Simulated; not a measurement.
Computed with an electronic-structure code on PBE0-D4/def2-TZVP structures; ΔE is electronic, products minus reactants. CBS: MP2 limit from def2 TZ/QZ plus the TZ coupled-cluster correction, frozen cores. Functionals use def2-TZVPP. HSE06 is defined as in plane-wave codes. Elements past krypton have def2 core potentials. For Sn, W outer-core shells are correlated without core-valence functions, which leaves a few kJ/mol of doubt a bond. One conformer a species, not always the lowest.

`[CH3][W](=[O])(=[O])[F]` + `C=[CH][SnH2][CH3]` → `[CH3][W]([CH3])(=[O])=[O]` + `C=[CH][SnH2][F]`  (redistribution)

```json
{"level": "revPBE-D4", "ΔE (kcal/mol)": "16.9"}
{"level": "PBE0-D4", "ΔE (kcal/mol)": "16.9"}
{"level": "HSE06-D4", "ΔE (kcal/mol)": "16.9"}
{"level": "BLYP", "ΔE (kcal/mol)": "15.9"}
{"level": "r2SCAN0", "ΔE (kcal/mol)": "16.9"}
{"level": "BHLYP", "ΔE (kcal/mol)": "16.0"}
{"level": "RPA@PBE/def2-TZVPP", "ΔE (kcal/mol)": "17.3"}
{"level": "MP2/CBS(def2)", "ΔE (kcal/mol)": "16.7"}
```

**Question.** What does CCSD(T)/CBS give? (Best estimate.)

**Answer.** Computed: +16.3 kcal/mol. The listed levels differ from it by 0.6, 0.6, 0.6, -0.4, 0.6, -0.3, 1.0, 0.4 kcal/mol.

Largest T1 diagnostic among the species: 0.023, so the coupled-cluster value is less sure than usual.

At CCSD(T), def2-SVP lies +2.2 kcal/mol from the extrapolated value and def2-TZVPP +1.1 kcal/mol. In def2-TZVPP, CCSD(T) changes the Hartree–Fock value by +2.0 kcal/mol (the triples alone add +0.3 kcal/mol) and MP2 changes it by +2.3 kcal/mol.

CCSD(T)/CBS has its own doubt, a few kJ/mol and more with outer-core shells, so smaller differences from it don't rank the levels.

Wall times of runs on species here (8 to 12 atoms): revPBE-D4/def2-TZVPP single point (4 runs), 0.5 to 2.6 s each; PBE0-D4/def2-TZVPP single point (4 runs), 0.75 to 3.7 s each; PBE0-D4/def2-TZVP relaxation (4 runs), 10 to 48 s each; CCSD(T)/def2-TZVPP single point (4 runs), 26 s to 6.9 min each. They ran on 4 threads of various AMD EPYC, Arm Neoverse and Intel Xeon processors. The hosts were shared, so the times are rough. The program was a development build.
